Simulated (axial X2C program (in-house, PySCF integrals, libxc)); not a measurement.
# Outer orbitals of NhF at 2.202 Å, HF

All values were computed with an axial X2C code built on PySCF integrals. Spin-free means the one-electron spin-free X2C Hamiltonian; two-component (2c) means X2C with spin–orbit coupling and atomic mean-field two-electron Coulomb and Gaunt terms, so the difference of the two also holds small scalar two-electron terms. Basis: Nh dyall-cv3z [14s16p11d8f1g], F dyall-av3z [7s6p3d2f] (cores contracted in-house); Gaussian nuclei, density fitting, unrestricted open shells. Masses: Nh 286 u (mass number), F 18.998 u.

The distance is close to the 2c PBE0 minimum; the highest filled and lowest empty levels are listed.

Spin-free orbitals, state M_S = 0, Λ = 0 (closed shell) (Löwdin shares):

```json
{"symmetry": "σα", "occupied": "yes", "ε (eV)": "-19.07", "atomic character": "86% Nh d, 12% F p"}
{"symmetry": "δ+α", "occupied": "yes", "ε (eV)": "-18.96", "atomic character": "100% Nh d"}
{"symmetry": "δ-α", "occupied": "yes", "ε (eV)": "-18.96", "atomic character": "100% Nh d"}
{"symmetry": "π-α", "occupied": "yes", "ε (eV)": "-18.82", "atomic character": "97% Nh d, 2% F p"}
{"symmetry": "π+α", "occupied": "yes", "ε (eV)": "-18.82", "atomic character": "97% Nh d, 2% F p"}
{"symmetry": "σα", "occupied": "yes", "ε (eV)": "-16.65", "atomic character": "66% Nh s, 26% F p, 5% Nh d"}
{"symmetry": "π+α", "occupied": "yes", "ε (eV)": "-12.98", "atomic character": "95% F p, 3% Nh d"}
{"symmetry": "π-α", "occupied": "yes", "ε (eV)": "-12.98", "atomic character": "95% F p, 3% Nh d"}
{"symmetry": "σα", "occupied": "yes", "ε (eV)": "-11.60", "atomic character": "62% F p, 18% Nh s, 10% Nh p"}
{"symmetry": "π-α", "occupied": "no", "ε (eV)": "0.58", "atomic character": "94% Nh p, 4% F p"}
{"symmetry": "π+α", "occupied": "no", "ε (eV)": "0.58", "atomic character": "94% Nh p, 4% F p"}
{"symmetry": "σα", "occupied": "no", "ε (eV)": "1.38", "atomic character": "92% Nh p, 3% Nh d, 3% Nh s"}
{"symmetry": "π-α", "occupied": "no", "ε (eV)": "3.79", "atomic character": "96% Nh p, 2% F p"}
{"symmetry": "π+α", "occupied": "no", "ε (eV)": "3.79", "atomic character": "96% Nh p, 2% F p"}
```

One partner of each degenerate Kramers or spin pair is listed.

Spinors with spin–orbit coupling (state Ω = 0):

```
  ω  occupied  ε (eV)             atomic character     λ mixture
3/2       yes  -21.03                    100% Nh d  81% δ, 19% π
1/2       yes  -20.99             95% Nh d, 4% F p  57% π, 43% σ
1/2       yes  -17.65   65% Nh d, 25% F p, 7% Nh s  64% σ, 36% π
5/2       yes  -17.30                    100% Nh d        100% δ
3/2       yes  -17.28             94% Nh d, 5% F p  81% π, 19% δ
1/2       yes  -16.68  58% Nh s, 24% Nh d, 16% F p   93% σ, 7% π
3/2       yes  -13.55             93% F p, 6% Nh d        100% π
1/2       yes  -13.54             93% F p, 5% Nh d   98% π, 2% σ
1/2       yes  -11.78  57% F p, 18% Nh s, 15% Nh p   96% σ, 4% π
1/2        no   -0.30    88% Nh p, 7% F p, 2% Nh d  88% π, 12% σ
3/2        no    0.88             95% Nh p, 4% F p        100% π
1/2        no    1.44   93% Nh p, 2% Nh d, 2% Nh s   91% σ, 9% π
1/2        no    2.70                     96% Nh p  85% π, 15% σ
```

One partner of each degenerate Kramers or spin pair is listed.

(1) How does the gap between the highest filled and lowest empty level change from the spin-free to the 2c table?

Mulliken charges and populations of the two-component result (they depend on the basis, above all on diffuse functions):

Nh 0.77 e (s 13.97 p 30.26 d 39.99 f 28.01), F -0.77 e (s 3.99 p 5.77).

Occupations by symmetry block were frozen at the best pattern of an incomplete PBE0 search.

## Answers

(1) From 12.18 to 11.48 eV at HF, a change of -0.70 eV.

Timing: 3 timed runs behind this (inputs of 2 atoms) took 3.5 to 54 s of wall time each, on one thread of Intel Xeon at 2.3 GHz. The hosts were shared with other jobs.
